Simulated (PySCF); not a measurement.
These compounds are isomers of formula C7H8O2P2.

A. `COC(=O)c1pcc(C)cp1`
B. SMILES c1(C(C)=O)c(OC)cpcp1
C. SMILES COC(=O)c1cpc(C)pc1
D. `COC(=O)c1cpcpc1C`
E. SMILES C(OC)(=O)c1pccc(C)p1
F. SMILES COC(=O)c1ccpc(C)p1

Spectrum 1. 1H NMR (500 MHz, computed): δ 10.49 (m, 1H), 8.24 (m, 1H), 4.14 (s, 3H), 2.79 (s, 3H). 13C{1H} NMR (computed): δ 202.8 (C), 190.0 (CH), 168.0 (C), 159.5 (C), 139.1 (CH), 53.6 (CH3), 36.1 (CH3).

Spectrum 2. 1H NMR (500 MHz, computed): δ 10.94 (m, 1H), 9.39 (m, 1H), 4.16 (s, 3H), 3.20 (m, 3H). 13C{1H} NMR (computed): δ 198.8 (CH), 178.6 (C), 176.0 (C), 162.1 (CH), 143.1 (C), 54.5 (CH3), 28.3 (CH3).

Spectrum 3. 1H NMR (500 MHz, computed): δ 9.18 (m, 2H), 4.19 (s, 3H), 2.77 (s, 3H). 13C{1H} NMR (computed): δ 193.6 (C), 175.2 (C), 165.2 (CH), 148.7 (C), 53.5 (CH3), 31.2 (CH3).

Spectrum 4. 1H NMR (500 MHz, computed): δ 9.49 (m, 1H), 9.12 (m, 1H), 4.21 (s, 3H), 3.44 (m, 3H). 13C{1H} NMR (computed): δ 222.0 (C), 174.0 (C), 163.6 (CH), 163.5 (C), 138.3 (CH), 52.5 (CH3), 31.6 (CH3).

Spectrum 5. 1H NMR (500 MHz, computed): δ 9.48 (m, 1H), 8.34 (m, 1H), 4.18 (s, 3H), 3.06 (m, 3H). 13C{1H} NMR (computed): δ 199.8 (C), 180.6 (C), 175.2 (C), 165.5 (CH), 140.6 (CH), 53.6 (CH3), 29.7 (CH3).

Spectrum 6. 1H NMR (500 MHz, computed): δ 10.32 (m, 2H), 4.21 (s, 3H), 3.48 (m, 3H). 13C{1H} NMR (computed): δ 226.2 (C), 172.7 (C), 165.4 (CH), 133.7 (C), 54.9 (CH3), 31.6 (CH3).

Computed data (PySCF): GFN2-xTB geometry, GIAO PBE0/pcSseg-1 shieldings. One computed conformer, isolated molecule, non-relativistic Hamiltonian, fast rotation and ring inversion assumed for equivalent nuclei.

Chemical shifts δ = σref − σ; 1H, 13C vs TMS, all at this level. Splittings of carbon signals by F and P are missing where no couplings were computed. Where no couplings were computed, multiplicities follow the n + 1 count of equivalent neighbours, and m marks all less simple cases (inequivalent or close neighbours, rings, F or P nearby). Shifts are as computed. Against solution values, carbons near 30 ppm lie about +3 ppm off and those near 130 ppm about +5 ppm. Of 1211 compounds with measured shifts, 218 miss one by over three times the rms of a fit or turn the order of signals round; such compounds aren't used in these exercises.

Match each spectrum to its structure.

Answers

1–B, 2–D, 3–A, 4–F, 5–E, 6–C.

- Spectrum 1 (B): 7 13C signals; δC 202.8 is a ketone carbonyl carbon; δC 168.0 is an aromatic carbon bearing oxygen.
- Spectrum 2 (D): 7 13C signals; δC 178.6 is an ester carbonyl carbon; δC 54.5 is a methyl carbon bonded to O.
- Spectrum 3 (A): 6 13C signals; δC 175.2 is an ester carbonyl carbon; δC 53.5 is a methyl carbon bonded to O.
- Spectrum 4 (F): 7 13C signals; δC 174.0 is an ester carbonyl carbon; δC 138.3 is an aromatic CH.
- Spectrum 5 (E): 7 13C signals; δC 175.2 is an ester carbonyl carbon; δC 53.6 is a methyl carbon bonded to O.
- Spectrum 6 (C): 6 13C signals; δC 172.7 is an ester carbonyl carbon; δC 54.9 is a methyl carbon bonded to O.

Time and hardware: 6 timed runs behind this (PBE0/pcSseg-1 NMR shielding; inputs of 19 atoms) needed 30 to 67 s of wall time each (median 57 s), on one thread of Arm Neoverse V1 or Arm Neoverse V2 (where recorded). Some hosts were shared with other jobs.
